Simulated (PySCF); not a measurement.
Geometries of 3 isomers of C2H9NSi2, from PBE0-D3(BJ)/def2-SVP geometry optimisation, gas phase (PySCF 2.14.0). One conformer each, no zero-point energy, no frequencies.

Question: Which is lowest in electronic energy at this level?
A.
```xyz
14
angstrom
N     -2.383    0.558   -0.030
Si    -1.751   -0.836    0.783
C      0.120   -0.718    0.800
C      0.793    0.149    0.021
Si     2.657    0.317    0.000
H     -3.254    0.478   -0.542
H     -2.301    1.474    0.397
H     -2.223   -2.025    0.007
H     -2.205   -1.024    2.202
H      0.687   -1.375    1.476
H      0.199    0.795   -0.642
H      3.073    1.697    0.404
H      3.201    0.072   -1.372
H      3.253   -0.671    0.951
```
B.
```xyz
14
angstrom
C     -2.253    0.035    0.971
N     -1.136   -0.134    0.412
Si    -0.474    0.821   -0.906
C      1.190    1.457   -0.334
Si     2.183    0.191    0.653
H     -2.991    0.817    0.685
H     -2.566   -0.616    1.810
H     -0.298   -0.103   -2.066
H     -1.398    1.939   -1.307
H      1.775    1.769   -1.216
H      1.050    2.354    0.293
H      1.618    0.025    2.024
H      2.191   -1.132   -0.042
H      3.601    0.654    0.785
```
C.
```xyz
14
angstrom
C      0.321   -1.317    0.063
C      1.308   -0.161    0.320
Si     0.571    1.422   -0.412
N     -1.121    1.016   -0.273
Si    -1.440   -0.634    0.198
H      0.443   -1.702   -0.965
H      0.497   -2.171    0.737
H      2.315   -0.380   -0.073
H      1.427    0.005    1.405
H      0.939    2.649    0.364
H      1.005    1.662   -1.828
H     -1.860    1.687   -0.447
H     -2.405   -1.324   -0.717
H     -2.002   -0.753    1.584
```

Answer: C. That is `C1C[SiH2]N[SiH2]1`, 42.3 kcal/mol below the next.

| SMILES | atoms numbered as above | E (Eh) | relative (kcal/mol) | relative (kJ/mol) | dipole (D) |
| --- | --- | --- | --- | --- | --- |
| C1C[SiH2]N[SiH2]1 | [CH2:1]1[CH2:2][SiH2:3][NH:4][SiH2:5]1 | -714.74225 | 0.0 | 0.0 | 0.06 |
| N[SiH2]/C=C/[SiH3] | [NH2:1][SiH2:2]/[CH:3]=[CH:4]/[SiH3:5] | -714.67490 | 42.3 | 176.8 | 1.66 |
| C=N[SiH2]C[SiH3] | [CH2:1]=[N:2][SiH2:3][CH2:4][SiH3:5] | -714.67153 | 44.4 | 185.7 | 1.78 |

As drawn, the lowest has an N–H bond, which the highest lacks; the highest has a C=N bond, which the lowest lacks.

Cost: 3 timed runs behind this (PBE0-D3(BJ)/def2-SVP geometry optimisation; inputs of 14 atoms) took 32 to 62 s of wall time each, on one thread (processor not recorded).
